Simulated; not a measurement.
Geometry optimisation, RKS B3LYP-D4/def2-SVP.

input.yaml

```yaml
crystal:
  periodic: [false, false, false]
  atoms:
    - { symbol: B, position_ang: [0.188317, -0.58074, 0.503254] }
    - { symbol: "N", position_ang: [0.438775, -0.402873, 1.957175] }
    - { symbol: H, position_ang: [-0.132454, -0.891099, 2.638522] }
    - { symbol: H, position_ang: [1.371608, -0.174416, 2.290189] }
    - { symbol: O, position_ang: [1.184618, -0.210783, -0.348576] }
    - { symbol: H, position_ang: [0.925935, -0.273532, -1.273982] }
    - { symbol: H, position_ang: [-0.836983, -1.108122, 0.148721] }
    - { symbol: O, position_ang: [-1.065712, 1.716649, 0.480419] }
    - { symbol: Al, position_ang: [-1.928033, 3.1439, 0.106811] }
    - { symbol: H, position_ang: [-2.536321, 3.219029, -1.349643] }
    - { symbol: H, position_ang: [-2.082396, 4.294715, 1.190943] }
    - { symbol: H, position_ang: [-0.631853, 1.479772, 1.332968] }
basis:
  gaussian: { orbitals: def2-SVP }
hamiltonian:
  xc: b3lyp
  dispersion: d4
relax:
  f_tol: 0.03
  max_steps: 50
```

Run as:

```bash
$ dft run input.yaml --threads 4 --pin off --max-ram 5120MiB --backend cpu --events-out ev --progress --plain --runs-dir out
```

**Question.** Where does it end, and by what steps?

**Answer.** The run ended unconverged. The force dipped under the threshold on the way, but the program's further checks kept it going. After 49 steps the energy has fallen by 0.908 eV; H12 moved furthest, 2.64 Å. Joined: O5–Al9 (4.60 → 2.01 Å).

```json
{"step": "0", "energy less start (eV)": "0.0000", "largest force component (eV/Å)": "1.895", "accepted": "yes"}
{"step": "2", "energy less start (eV)": "-0.0961", "largest force component (eV/Å)": "1.051", "accepted": "yes"}
{"step": "4", "energy less start (eV)": "-0.0942", "largest force component (eV/Å)": "0.971", "accepted": "no"}
{"step": "6", "energy less start (eV)": "-0.1647", "largest force component (eV/Å)": "0.039", "accepted": "yes"}
{"step": "8", "energy less start (eV)": "-0.1708", "largest force component (eV/Å)": "0.149", "accepted": "yes"}
{"step": "10", "energy less start (eV)": "-0.1749", "largest force component (eV/Å)": "0.068", "accepted": "yes"}
{"step": "12", "energy less start (eV)": "-0.1799", "largest force component (eV/Å)": "0.131", "accepted": "yes"}
{"step": "14", "energy less start (eV)": "-0.1839", "largest force component (eV/Å)": "0.125", "accepted": "yes"}
{"step": "16", "energy less start (eV)": "-0.1825", "largest force component (eV/Å)": "0.318", "accepted": "no"}
{"step": "18", "energy less start (eV)": "-0.1925", "largest force component (eV/Å)": "0.031", "accepted": "yes"}
{"step": "20", "energy less start (eV)": "-0.1980", "largest force component (eV/Å)": "0.120", "accepted": "yes"}
{"step": "22", "energy less start (eV)": "-0.2066", "largest force component (eV/Å)": "0.123", "accepted": "yes"}
{"step": "24", "energy less start (eV)": "-0.2154", "largest force component (eV/Å)": "0.251", "accepted": "yes"}
{"step": "26", "energy less start (eV)": "-0.2276", "largest force component (eV/Å)": "0.246", "accepted": "yes"}
{"step": "28", "energy less start (eV)": "-0.2702", "largest force component (eV/Å)": "0.339", "accepted": "yes"}
{"step": "30", "energy less start (eV)": "-0.3902", "largest force component (eV/Å)": "1.230", "accepted": "yes"}
{"step": "32", "energy less start (eV)": "-0.6730", "largest force component (eV/Å)": "0.304", "accepted": "yes"}
{"step": "34", "energy less start (eV)": "-0.6066", "largest force component (eV/Å)": "5.256", "accepted": "no"}
{"step": "36", "energy less start (eV)": "-0.8215", "largest force component (eV/Å)": "0.192", "accepted": "yes"}
{"step": "38", "energy less start (eV)": "-0.8510", "largest force component (eV/Å)": "0.666", "accepted": "yes"}
{"step": "40", "energy less start (eV)": "-0.8723", "largest force component (eV/Å)": "0.170", "accepted": "yes"}
{"step": "42", "energy less start (eV)": "-0.8832", "largest force component (eV/Å)": "0.219", "accepted": "yes"}
{"step": "44", "energy less start (eV)": "-0.8941", "largest force component (eV/Å)": "0.304", "accepted": "yes"}
{"step": "46", "energy less start (eV)": "-0.9027", "largest force component (eV/Å)": "0.207", "accepted": "yes"}
{"step": "48", "energy less start (eV)": "-0.9071", "largest force component (eV/Å)": "0.107", "accepted": "yes"}
{"step": "49", "energy less start (eV)": "-0.9082", "largest force component (eV/Å)": "0.059", "accepted": "yes"}
```

```xyz
12
Properties=species:S:1:pos:R:3
B 0.457 -0.436 0.503
N 0.775 -0.116 1.810
H 1.269 -0.753 2.422
H 0.550 0.794 2.208
O -0.241 0.520 -0.270
H -0.391 0.257 -1.188
H 0.738 -1.484 -0.015
O -2.788 1.836 0.377
Al -1.121 2.263 0.213
H -0.792 2.998 -1.157
H -0.307 2.570 1.562
H -3.255 1.763 1.214
```

Run time: 70 s on 4 threads of Arm Neoverse V2, with other jobs on the host, peak memory 0.23 GiB.
